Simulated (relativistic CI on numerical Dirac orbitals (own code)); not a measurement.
# Electric-dipole lines of Db7+

Calculated at this level of theory: Dirac-Coulomb-Breit CI, orbitals from a KLI potential per configuration, a model potential for QED, unscaled Slater integrals (own radial code, finite nucleus).

Configuration list (outside the closed core [Xe] 4f14): 5d10.5f12.6s2.6p6, 5d10.5f14.6s2.6p4, 5d10.5f13.6s2.6p5, 5d10.5f12.6s2.6p5.6d, 5d10.5f11.6s2.6p6.6d, 5d10.5f13.6s2.6p4.6d, 5d10.5f11.6s2.6p6.7s, 5d10.5f13.6s2.6p4.7s, 5d10.5f14.6s.6p5, 5d10.5f12.6s2.6p5.6f, 5d10.5f14.6p6, 5d10.5f13.6s.6p6, 5d10.5f12.6s.6p6.6d, 5d10.5f13.6s2.6p4.7p, 5d10.5f11.6s2.6p6.7p, 5d9.5f13.6s2.6p6. Levels of other configurations are missing.

```csv
λ vac (Å),Lower,Upper,A (s⁻¹),gf,Branching (%)
310.23,5d10.5f12.6s2.6p6 3H_6 [1],5d10.5f11.6s2.6p6.6d 5H°_6 [200],2.10e+08,3.94e-02,85.8
310.41,5d10.5f12.6s2.6p6 3H_6 [1],5d10.5f11.6s2.6p6.6d 3G°_5 [198],1.45e+08,2.30e-02,64.9
311.76,5d10.5f12.6s2.6p6 3H_6 [1],5d10.5f12.6s2.6p5.6d 3G°_5 [191],1.89e+08,3.03e-02,60.6
312.34,5d10.5f12.6s2.6p6 3H_6 [1],5d10.5f11.6s2.6p6.6d 3I°_7 [183],1.55e+08,3.39e-02,100.0
313.26,5d10.5f12.6s2.6p6 3H_6 [1],5d10.5f12.6s2.6p5.6d 5I°_6 [174],8.76e+07,1.68e-02,90.6
314.01,5d10.5f12.6s2.6p6 3H_6 [1],5d10.5f12.6s2.6p5.6d 3G°_5 [171],2.92e+08,4.74e-02,90.0
314.77,5d10.5f12.6s2.6p6 3H_6 [1],5d10.5f12.6s2.6p5.6d 5H°_7 [165],8.91e+07,1.98e-02,97.0
314.82,5d10.5f12.6s2.6p6 3F_4 [2],5d10.5f12.6s2.6p5.6d 3F°_4 [193],2.33e+08,3.11e-02,54.9
314.93,5d10.5f12.6s2.6p6 3H_6 [1],5d10.5f12.6s2.6p5.6d 5K°_7 [162],1.03e+08,2.29e-02,98.2
316.22,5d10.5f12.6s2.6p6 3H_6 [1],5d10.5f12.6s2.6p5.6d 3I°_7 [155],1.17e+08,2.64e-02,97.2
318.54,5d10.5f12.6s2.6p6 3H_6 [1],5d10.5f12.6s2.6p5.6d 3G°_5 [145],2.43e+08,4.06e-02,25.5
320.88,5d10.5f12.6s2.6p6 3F_4 [2],5d10.5f12.6s2.6p5.6d 3F°_4 [151],1.70e+08,2.36e-02,45.4
321.39,5d10.5f12.6s2.6p6 3H_6 [1],5d10.5f12.6s2.6p5.6d 5I°_6 [130],2.88e+08,5.81e-02,87.2
322.04,5d10.5f12.6s2.6p6 3F_4 [2],5d10.5f12.6s2.6p5.6d 3G°_5 [145],4.07e+08,6.96e-02,42.7
323.12,5d10.5f12.6s2.6p6 3H_6 [1],5d10.5f11.6s2.6p6.6d 3H°_6 [118],1.15e+08,2.34e-02,78.2
323.99,5d10.5f12.6s2.6p6 3H_6 [1],5d10.5f12.6s2.6p5.6d 5I°_5 [113],1.33e+08,2.30e-02,55.7
324.99,5d10.5f12.6s2.6p6 3H_6 [1],5d10.5f12.6s2.6p5.6d 5H°_7 [108],1.74e+08,4.13e-02,99.9
325.53,5d10.5f12.6s2.6p6 3F_4 [2],5d10.5f12.6s2.6p5.6d 3F°_4 [124],2.30e+08,3.29e-02,53.9
329.98,5d10.5f12.6s2.6p6 3H_6 [1],5d10.5f11.6s2.6p6.6d 3G°_5 [90],9.67e+07,1.74e-02,43.6
336.97,5d10.5f12.6s2.6p6 3H_6 [1],5d10.5f11.6s2.6p6.6d 5G°_6 [69],8.78e+07,1.94e-02,92.3
```

Terms are leading LS components. Brackets give the number of a level in order of energy, since labels repeat. The list gives strong lines, with weight on those to low levels, without lines whose two gauges differ by over a factor of 2.5, among the lowest 200 of 2929 levels, so that lines to higher ones, which can be the strongest, are missing. Levels whose partners in the same complex of configurations lie outside the list can be far off, and so can their lines. Rates are taken at the computed energies, electric ones in the length gauge.

At this charge configurations can still be misplaced by up to about 7 % of their energy. Terms inside the open d or f shell come out 10 to 20 % too wide with unscaled integrals. Levels and lines within the n = 5 or 6 shells can be off by up to 10 % or somewhat more, and those that change n by about 2 %, since core polarisation is missing. Levels that differ in their count of f electrons can be misplaced by several ten thousand cm⁻¹, since the correlation energy of f electrons is missing or only estimated; rates across such gaps can be off by orders of magnitude.

LS names give the leading component of a level, which can be under half, so a name can repeat, a term be missing and a line seem to break the LS rules.

Run time: the calculation behind this needed 6.6 s of wall time on one thread (processor not recorded).
